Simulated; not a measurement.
**Nudged elastic band run: BCl$_{2}$H$_{4}$N**

Input:

```yaml
crystal:
  periodic: [false, false, false]
  atoms:
    - { symbol: B, position_ang: [0.011768, -0.594495, -0.378788] }
    - { symbol: Cl, position_ang: [-0.18486, -0.500733, 1.38801] }
    - { symbol: "N", position_ang: [1.267734, -0.386238, -0.954532] }
    - { symbol: H, position_ang: [2.096108, -0.174383, -0.398221] }
    - { symbol: H, position_ang: [1.420183, -0.429352, -1.962212] }
    - { symbol: Cl, position_ang: [-1.395959, -0.955519, -1.399141] }
    - { symbol: H, position_ang: [-0.092703, 3.225033, 2.041338] }
    - { symbol: H, position_ang: [-0.140572, 2.465586, 1.924845] }
basis:
  gaussian: { orbitals: def2-SVP }
hamiltonian:
  xc: pbe
neb:
  order_check: false
  images: 7
  f_tol: 0.05
  max_iterations: 60
  final_atoms:
    - { symbol: B, position_ang: [-0.3709435, 0.24078223, -0.59340926] }
    - { symbol: Cl, position_ang: [1.43736717, 1.3026672, 2.44389273] }
    - { symbol: "N", position_ang: [0.94608697, -0.20626401, -0.59255303] }
    - { symbol: H, position_ang: [1.34622405, -0.77214564, -1.3424169] }
    - { symbol: H, position_ang: [1.58667219, 0.01335798, 0.17535075] }
    - { symbol: Cl, position_ang: [-1.48092362, -0.14404383, -1.92396441] }
    - { symbol: H, position_ang: [-0.8027249, 0.91520302, 0.32758197] }
    - { symbol: H, position_ang: [0.31994065, 1.30034205, 1.76681714] }
  initial_path:
    images:
      - { positions_ang: [[0.011768, -0.594495, -0.378788], [-0.18486, -0.500733, 1.38801], [1.267734, -0.386238, -0.954532], [2.096108, -0.174383, -0.398221], [1.420183, -0.429352, -1.962212], [-1.395959, -0.955519, -1.399141], [-0.092703, 3.225033, 2.041338], [-0.140572, 2.465586, 1.924845]] }
      - { positions_ang: [[0.0106735, -0.44826831, -0.27372922], [-0.12916568, -0.31902112, 1.60066499], [1.28542385, -0.30547187, -0.9036039], [2.0277799, -0.37888009, -0.52645015], [1.5062708, -0.11466902, -1.75473661], [-1.45088595, -0.75255453, -1.26361696], [-0.12079152, 2.77623845, 1.62163429], [-0.14760591, 2.19252548, 1.76113655]] }
      - { positions_ang: [[0.00957899, -0.30204162, -0.16867043], [-0.07347135, -0.13730925, 1.81331997], [1.30311371, -0.22470573, -0.8526758], [1.9594518, -0.58337718, -0.65467929], [1.59235861, 0.20001397, -1.54726123], [-1.5058129, -0.54959006, -1.12809291], [-0.14888003, 2.32744391, 1.20193059], [-0.15463982, 1.91946497, 1.59742811]] }
      - { positions_ang: [[0.00848449, -0.15581494, -0.06361165], [-0.01777703, 0.04440263, 2.02597496], [1.32080356, -0.1439396, -0.80174769], [1.8911237, -0.78787428, -0.78290844], [1.67844641, 0.51469695, -1.33978584], [-1.56073985, -0.34662559, -0.99256887], [-0.17696855, 1.87864936, 0.78222688], [-0.16167373, 1.64640445, 1.43371966]] }
      - { positions_ang: [[0.00738998, -0.00958825, 0.04144713], [0.03791729, 0.2261145, 2.23862994], [1.33849341, -0.06317346, -0.75081959], [1.8227956, -0.99237137, -0.91113759], [1.76453421, 0.82937994, -1.13231046], [-1.6156668, -0.14366112, -0.85704483], [-0.20505707, 1.42985481, 0.36252317], [-0.16870764, 1.37334394, 1.27001121]] }
      - { positions_ang: [[-0.08719339, 0.05300437, -0.11726697], [0.38777976, 0.49525268, 2.28994564], [1.2403918, -0.0989461, -0.71125295], [1.70365271, -0.93731494, -1.01895741], [1.72006871, 0.62537445, -0.80539515], [-1.581981, -0.1437568, -1.12377472], [-0.35447402, 1.30119186, 0.35378787], [-0.04654556, 1.35509347, 1.39421269]] }
      - { positions_ang: [[-0.18177676, 0.11559699, -0.27598107], [0.73764223, 0.76439085, 2.34126134], [1.14229019, -0.13471873, -0.67168631], [1.58450982, -0.88225851, -1.12677724], [1.6756032, 0.42136896, -0.47847985], [-1.54829521, -0.14385248, -1.39050462], [-0.50389098, 1.17252891, 0.34505257], [0.07561651, 1.336843, 1.51841418]] }
      - { positions_ang: [[-0.27636013, 0.17818961, -0.43469517], [1.0875047, 1.03352903, 2.39257704], [1.04418858, -0.17049137, -0.63211967], [1.46536694, -0.82720208, -1.23459707], [1.63113769, 0.21736347, -0.15156455], [-1.51460942, -0.14394815, -1.65723451], [-0.65330794, 1.04386597, 0.33631727], [0.19777858, 1.31859252, 1.64261566]] }
      - { positions_ang: [[-0.3709435, 0.24078223, -0.59340926], [1.43736717, 1.3026672, 2.44389273], [0.94608697, -0.20626401, -0.59255303], [1.34622405, -0.77214564, -1.3424169], [1.58667219, 0.01335798, 0.17535075], [-1.48092362, -0.14404383, -1.92396441], [-0.8027249, 0.91520302, 0.32758197], [0.31994065, 1.30034205, 1.76681714]] }
```

Command:

```bash
$ dft run input.yaml --threads 2 --pin off --max-ram 3072MiB --backend cpu --events-out ev --progress --plain --runs-dir out
```

Output, in part (warnings, iteration lines, the closing report on the highest movable image, with atoms numbered from 0):

```
NEB end point (image 0): max|allowed force component| = 1.950e-2 eV/Å (the criterion of neb.relax_end_points is 1.000e-2)
NEB end point (image 8): max|allowed force component| = 1.828e-3 eV/Å (the criterion of neb.relax_end_points is 1.000e-2)
NEB iter   1: max|band force component| = 2.520e1 eV/Å  barrier→ = 5.8900 eV  barrier← = 5.3525 eV  Δτ_max = 0.2000 Å  (240 SCF iters)
NEB iter   2: max|band force component| = 2.331e0 eV/Å  barrier→ = 2.2809 eV  barrier← = 1.7434 eV  Δτ_max = 0.2000 Å  (231 SCF iters)
NEB iter   3: max|band force component| = 1.229e0 eV/Å  barrier→ = 1.9867 eV  barrier← = 1.4493 eV  Δτ_max = 0.2000 Å  (217 SCF iters)
NEB iter   4: max|band force component| = 2.646e0 eV/Å  barrier→ = 1.9565 eV  barrier← = 1.4191 eV  Δτ_max = 0.1010 Å  (219 SCF iters)
NEB iter   5: max|band force component| = 7.844e-1 eV/Å  barrier→ = 1.9310 eV  barrier← = 1.3935 eV  Δτ_max = 0.1950 Å  (197 SCF iters)
NEB iter   6: max|band force component| = 8.087e0 eV/Å  barrier→ = 1.8973 eV  barrier← = 1.3599 eV  Δτ_max = 0.0993 Å  (201 SCF iters)
NEB iter   7: max|band force component| = 1.535e0 eV/Å  barrier→ = 1.8790 eV  barrier← = 1.3416 eV  Δτ_max = 0.1852 Å  (196 SCF iters)
NEB iter   8: max|band force component| = 5.921e-1 eV/Å  barrier→ = 1.8339 eV  barrier← = 1.2964 eV  Δτ_max = 0.1987 Å  (196 SCF iters)
NEB iter   9: max|band force component| = 9.107e-1 eV/Å  barrier→ = 1.8191 eV  barrier← = 1.2817 eV  Δτ_max = 0.1004 Å  (200 SCF iters)
NEB iter  10: max|band force component| = 6.466e-1 eV/Å  barrier→ = 1.7512 eV  barrier← = 1.2138 eV  Δτ_max = 0.0977 Å  (194 SCF iters)
NEB iter  11: max|band force component| = 9.019e-1 eV/Å  barrier→ = 1.6721 eV  barrier← = 1.1347 eV  Δτ_max = 0.0511 Å  (191 SCF iters)
NEB iter  12: max|band force component| = 7.445e-1 eV/Å  barrier→ = 1.6075 eV  barrier← = 1.0700 eV  Δτ_max = 0.0504 Å  (194 SCF iters)
NEB iter  13: max|band force component| = 5.591e-1 eV/Å  barrier→ = 1.5396 eV  barrier← = 1.0022 eV  Δτ_max = 0.0504 Å  (187 SCF iters)
NEB iter  14: max|band force component| = 6.382e-1 eV/Å  barrier→ = 1.4733 eV  barrier← = 0.9358 eV  CI = image 4  Δτ_max = 0.0503 Å  (190 SCF iters)
NEB iter  15: max|band force component| = 4.621e-1 eV/Å  barrier→ = 1.5392 eV  barrier← = 1.0018 eV  CI = image 4  Δτ_max = 0.0994 Å  (193 SCF iters)
NEB iter  16: max|band force component| = 6.056e-1 eV/Å  barrier→ = 1.6079 eV  barrier← = 1.0704 eV  CI = image 4  Δτ_max = 0.0995 Å  (191 SCF iters)
NEB iter  17: max|band force component| = 7.260e-1 eV/Å  barrier→ = 1.5852 eV  barrier← = 1.0477 eV  CI = image 4  Δτ_max = 0.0997 Å  (193 SCF iters)
NEB iter  18: max|band force component| = 8.405e-1 eV/Å  barrier→ = 1.5041 eV  barrier← = 0.9667 eV  CI = image 4  Δτ_max = 0.0995 Å  (184 SCF iters)
NEB iter  19: max|band force component| = 8.936e-1 eV/Å  barrier→ = 1.4328 eV  barrier← = 0.8953 eV  CI = image 4  Δτ_max = 0.0994 Å  (193 SCF iters)
NEB iter  20: max|band force component| = 1.006e0 eV/Å  barrier→ = 1.4051 eV  barrier← = 0.8676 eV  CI = image 4  Δτ_max = 0.1968 Å  (193 SCF iters)
NEB iter  21: max|band force component| = 1.132e0 eV/Å  barrier→ = 1.3729 eV  barrier← = 0.8355 eV  CI = image 4  Δτ_max = 0.1967 Å  (195 SCF iters)
NEB iter  22: max|band force component| = 1.283e0 eV/Å  barrier→ = 1.4041 eV  barrier← = 0.8666 eV  CI = image 4  Δτ_max = 0.1019 Å  (197 SCF iters)
NEB iter  23: max|band force component| = 1.105e0 eV/Å  barrier→ = 1.6055 eV  barrier← = 1.0680 eV  CI = image 4  Δτ_max = 0.1012 Å  (194 SCF iters)
NEB iter  24: max|band force component| = 7.454e-1 eV/Å  barrier→ = 1.7418 eV  barrier← = 1.2043 eV  CI = image 4  Δτ_max = 0.1000 Å  (189 SCF iters)
NEB iter  25: max|band force component| = 6.023e-1 eV/Å  barrier→ = 1.7542 eV  barrier← = 1.2167 eV  CI = image 4  Δτ_max = 0.1001 Å  (193 SCF iters)
NEB iter  26: max|band force component| = 6.904e-1 eV/Å  barrier→ = 1.7353 eV  barrier← = 1.1978 eV  CI = image 4  Δτ_max = 0.0500 Å  (195 SCF iters)
NEB iter  27: max|band force component| = 6.077e-1 eV/Å  barrier→ = 1.7209 eV  barrier← = 1.1834 eV  CI = image 4  Δτ_max = 0.0995 Å  (190 SCF iters)
NEB iter  28: max|band force component| = 4.731e-1 eV/Å  barrier→ = 1.7122 eV  barrier← = 1.1747 eV  CI = image 4  Δτ_max = 0.1983 Å  (189 SCF iters)
NEB iter  29: max|band force component| = 5.421e-1 eV/Å  barrier→ = 1.7077 eV  barrier← = 1.1703 eV  CI = image 4  Δτ_max = 0.0997 Å  (200 SCF iters)
NEB iter  30: max|band force component| = 3.848e-1 eV/Å  barrier→ = 1.7047 eV  barrier← = 1.1672 eV  CI = image 4  Δτ_max = 0.1003 Å  (181 SCF iters)
NEB iter  31: max|band force component| = 3.617e-1 eV/Å  barrier→ = 1.7030 eV  barrier← = 1.1655 eV  CI = image 4  Δτ_max = 0.1004 Å  (179 SCF iters)
NEB iter  32: max|band force component| = 2.093e-1 eV/Å  barrier→ = 1.7023 eV  barrier← = 1.1648 eV  CI = image 4  Δτ_max = 0.1005 Å  (177 SCF iters)
NEB iter  33: max|band force component| = 1.184e-1 eV/Å  barrier→ = 1.7021 eV  barrier← = 1.1647 eV  CI = image 4  Δτ_max = 0.1005 Å  (183 SCF iters)
NEB iter  34: max|band force component| = 4.551e-1 eV/Å  barrier→ = 1.7021 eV  barrier← = 1.1646 eV  CI = image 4  Δτ_max = 0.0500 Å  (164 SCF iters)
NEB iter  35: max|band force component| = 1.707e-1 eV/Å  barrier→ = 1.7021 eV  barrier← = 1.1646 eV  CI = image 4  Δτ_max = 0.0876 Å  (166 SCF iters)
NEB iter  36: max|band force component| = 6.620e-2 eV/Å  barrier→ = 1.7021 eV  barrier← = 1.1646 eV  CI = image 4  Δτ_max = 0.0973 Å  (167 SCF iters)
NEB iter  37: max|band force component| = 5.763e-2 eV/Å  barrier→ = 1.7021 eV  barrier← = 1.1646 eV  CI = image 4  Δτ_max = 0.0993 Å  (156 SCF iters)
NEB iter  38: max|band force component| = 7.550e-2 eV/Å  barrier→ = 1.7021 eV  barrier← = 1.1646 eV  CI = image 4  Δτ_max = 0.0504 Å  (155 SCF iters)
NEB iter  39: max|band force component| = 6.970e-2 eV/Å  barrier→ = 1.7021 eV  barrier← = 1.1646 eV  CI = image 4  Δτ_max = 0.0504 Å  (150 SCF iters)
NEB iter  40: max|band force component| = 8.141e-2 eV/Å  barrier→ = 1.7021 eV  barrier← = 1.1646 eV  CI = image 4  Δτ_max = 0.0501 Å  (152 SCF iters)
NEB iter  41: max|band force component| = 8.006e-2 eV/Å  barrier→ = 1.7021 eV  barrier← = 1.1646 eV  CI = image 4  Δτ_max = 0.0995 Å  (152 SCF iters)
NEB iter  42: max|band force component| = 1.191e-1 eV/Å  barrier→ = 1.7021 eV  barrier← = 1.1646 eV  CI = image 4  Δτ_max = 0.0498 Å  (149 SCF iters)
NEB iter  43: max|band force component| = 1.707e-1 eV/Å  barrier→ = 1.7021 eV  barrier← = 1.1646 eV  CI = image 4  Δτ_max = 0.0250 Å  (150 SCF iters)
NEB iter  44: max|band force component| = 1.222e-1 eV/Å  barrier→ = 1.7021 eV  barrier← = 1.1646 eV  CI = image 4  Δτ_max = 0.0249 Å  (149 SCF iters)
NEB iter  45: max|band force component| = 9.855e-2 eV/Å  barrier→ = 1.7021 eV  barrier← = 1.1646 eV  CI = image 4  Δτ_max = 0.0251 Å  (152 SCF iters)
NEB iter  46: max|band force component| = 4.592e-2 eV/Å  barrier→ = 1.7021 eV  barrier← = 1.1646 eV  CI = image 4  Δτ_max = 0.0000 Å  (334 SCF iters)
Total energy: -27255.21909379 eV, -1001.6108274458 hartree
Atom 0 at    -0.002501     0.279089    -0.036127 Å, force    -0.000156    -0.000126    -0.000171 eV/Å
Atom 1 at     0.184649     0.127418     2.134796 Å, force     0.000024     0.000010     0.000070 eV/Å
Atom 2 at     1.220388     0.110880    -0.737701 Å, force     0.000016     0.000116     0.000084 eV/Å
Atom 3 at     1.377746    -0.780060    -1.210907 Å, force    -0.000019    -0.000014    -0.000028 eV/Å
Atom 4 at     2.085352     0.533674    -0.399248 Å, force     0.000040    -0.000068    -0.000011 eV/Å
Atom 5 at    -1.493463    -0.546478    -0.550408 Å, force     0.000120     0.000057     0.000054 eV/Å
Atom 6 at    -0.272342     1.615143     0.074825 Å, force    -0.000014     0.000017     0.000016 eV/Å
Atom 7 at    -0.118128     1.310233     0.986068 Å, force    -0.000011     0.000008    -0.000016 eV/Å
Dipole moment:     0.409789     0.215333    -0.297965 e Å
```

The forces met the threshold. The profile has 2 maxima (images 2, 4) with wells between them (image 3): this band takes more than one step, which may be the mechanism or a detour left from its start path. Neighbouring images differ by up to 1.7 eV, so the band resolves the path poorly. A vibrational analysis at the climbing image gives one clearly imaginary mode, 729i cm⁻¹: a first-order saddle point. The orbitals stay closed-shell, which can raise the energy where a bond breaks towards radicals; this wasn't checked here.

Final band (atoms are numbered from 1 in the order of the input):

```tsv
image	path coordinate (Å)	energy (kcal/mol)	B1–Cl2 (Å)	H7–H8 (Å)	B1–H7 (Å)
0	0.00	0.0	1.78	0.77	4.52
1	2.51	0.1	1.78	0.77	3.33
2	5.01	21.1	1.77	0.77	3.93
3	7.52	0.1	1.78	0.77	3.78
4	10.03	39.3	2.18	0.97	1.37
5	10.95	16.1	3.04	1.61	1.22
6	11.88	13.8	3.56	1.81	1.22
7	12.80	13.0	3.64	1.82	1.22
8	13.73	12.4	3.69	1.87	1.22
```

Time of the run: 5.9 min on 2 threads of Arm Neoverse V2 (shared host), peak memory 0.12 GiB.
